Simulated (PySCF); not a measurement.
A run, input to output

The script drives PySCF SCF with an in-house response code with single-precision fitted integrals, so total energies wander by about 1e-6 Eh between cycles (the fitting error itself is about 1e-3 Eh and cancels in differences); atoms count from 0. Pop asks for populations, which are stored and not printed.

Job and coordinates (Å):

```
{"job": {"kind": "nmr", "xc": "PBE0", "basis": "pcSseg-1", "pop": false, "solvent": "chloroform"}, "charge": 0, "multiplicity": 1}
O     -0.248134     0.433392    -2.026011
P      0.141605     0.190137    -0.607615
C     -1.255301    -0.276498     0.424731
C     -2.554896    -0.487731     0.057220
C     -3.244039    -0.853432     1.252962
C     -2.307734    -0.834562     2.245196
O     -1.103130    -0.487600     1.754715
C      0.902551     1.577004     0.261956
C      1.370381     1.725473     1.541318
C      1.847189     3.065818     1.631106
C      1.630835     3.619745     0.401421
O      1.063627     2.729412    -0.426990
C      1.330465    -1.148378    -0.437517
C      1.868311    -1.942565    -1.411419
C      2.759828    -2.832974    -0.739920
C      2.688277    -2.507613     0.583200
O      1.826234    -1.491707     0.775973
H     -2.947953    -0.386649    -0.951862
H     -4.298470    -1.097784     1.362211
H     -2.350018    -1.037911     3.312416
H      1.366482     0.959605     2.313634
H      2.292005     3.555205     2.494808
H      1.823995     4.605106    -0.015371
H      1.641340    -1.877684    -2.473128
H      3.375447    -3.613050    -1.182569
H      3.175407    -2.898154     1.473273
```

Command:

```bash
OMP_NUM_THREADS=4 python large_run.py task.json out
```

Q: What does the program print?

A: 
```
start: PBE on a coarse grid of 23493 points
cycle   1  E = -1103.2618374678  dE =  3.339e+00  |g| = 1.276e+00  |ddm| = 5.399e+00
cycle   2  E = -1101.3015980595  dE =  1.960e+00  |g| = 3.179e+00  |ddm| = 6.035e+00
cycle   3  E = -1103.4823316505  dE = -2.181e+00  |g| = 6.557e-01  |ddm| = 5.583e+00
cycle   4  E = -1103.5692455037  dE = -8.691e-02  |g| = 2.574e-01  |ddm| = 8.852e-01
cycle   5  E = -1103.5763786250  dE = -7.133e-03  |g| = 1.736e-01  |ddm| = 2.897e-01
cycle   6  E = -1103.5828410505  dE = -6.462e-03  |g| = 4.234e-02  |ddm| = 1.641e-01
cycle   7  E = -1103.5832419364  dE = -4.009e-04  |g| = 1.683e-02  |ddm| = 5.940e-02
cycle   8  E = -1103.5833087001  dE = -6.676e-05  |g| = 4.333e-03  |ddm| = 1.637e-02
final grid: 218839 points
cycle   9  E = -1103.8088832447  dE = -1.029e-02  |g| = 8.608e-02  |ddm| = 4.596e-01
cycle  10  E = -1103.8065452166  dE =  2.338e-03  |g| = 1.439e-01  |ddm| = 1.920e-01
cycle  11  E = -1103.8103857385  dE = -3.841e-03  |g| = 1.529e-02  |ddm| = 1.313e-01
cycle  12  E = -1103.8104217498  dE = -3.601e-05  |g| = 6.041e-03  |ddm| = 1.781e-02
cycle  13  E = -1103.8104294414  dE = -7.692e-06  |g| = 2.087e-03  |ddm| = 6.653e-03
cycle  14  E = -1103.8104307477  dE = -1.306e-06  |g| = 7.282e-04  |ddm| = 2.482e-03
cycle  15  E = -1103.8104314111  dE = -6.634e-07  |g| = 2.220e-04  |ddm| = 7.169e-04
cycle  16  E = -1103.8104316205  dE = -2.094e-07  |g| = 5.787e-05  |ddm| = 2.035e-04
converged SCF energy = -1103.8104316205

GIAO shielding tensors (ppm)
atom      isotropic    diamagn.    paramagn.     s11        s22        s33       span
  0 O      305.972     396.240     -90.268    229.742    331.750    356.424    126.682
  1 P      347.301     964.998    -617.698    261.271    264.138    516.492    255.221
  2 C       32.984     263.996    -231.012    -35.291     37.015     97.229    132.521
  3 C       57.217     254.166    -196.949    -35.547     44.529    162.668    198.215
  4 C       67.651     261.257    -193.606    -16.758     59.921    159.790    176.548
  5 C       30.584     250.410    -219.826    -51.082     38.432    104.403    155.485
  6 O       33.307     400.528    -367.222   -113.266    -40.968    254.154    367.420
  7 C       35.037     265.340    -230.303    -34.938     39.434    100.616    135.554
  8 C       58.501     252.770    -194.269    -28.653     43.740    160.416    189.069
  9 C       67.159     259.880    -192.721    -17.731     60.430    158.779    176.510
 10 C       32.507     250.256    -217.749    -46.371     35.395    108.498    154.869
 11 O       24.696     397.707    -373.011   -125.404    -55.134    254.627    380.031
 12 C       32.862     262.739    -229.878    -35.457     36.846     97.196    132.653
 13 C       57.352     253.759    -196.407    -35.230     44.653    162.632    197.862
 14 C       67.673     261.888    -194.215    -16.714     59.915    159.818    176.532
 15 C       30.616     249.294    -218.678    -51.072     38.525    104.394    155.466
 16 O       33.472     399.821    -366.349   -113.170    -40.823    254.409    367.579
 17 H       23.664      33.056      -9.392     20.400     23.052     27.540      7.140
 18 H       24.439      30.211      -5.772     21.812     24.805     26.699      4.886
 19 H       23.396      28.897      -5.500     19.774     24.285     26.129      6.356
 20 H       23.509      33.203      -9.695     20.730     22.561     27.235      6.505
 21 H       24.365      29.633      -5.268     21.779     24.930     26.384      4.605
 22 H       23.493      27.355      -3.861     19.939     24.408     26.133      6.193
 23 H       23.669      32.549      -8.880     20.413     23.055     27.539      7.126
 24 H       24.445      29.671      -5.226     21.818     24.805     26.711      4.893
 25 H       23.405      28.250      -4.846     19.778     24.293     26.142      6.364
```

The run took 26 s of wall time on 4 threads of Arm Neoverse N1 (shared host), peak memory 1.6 GiB.
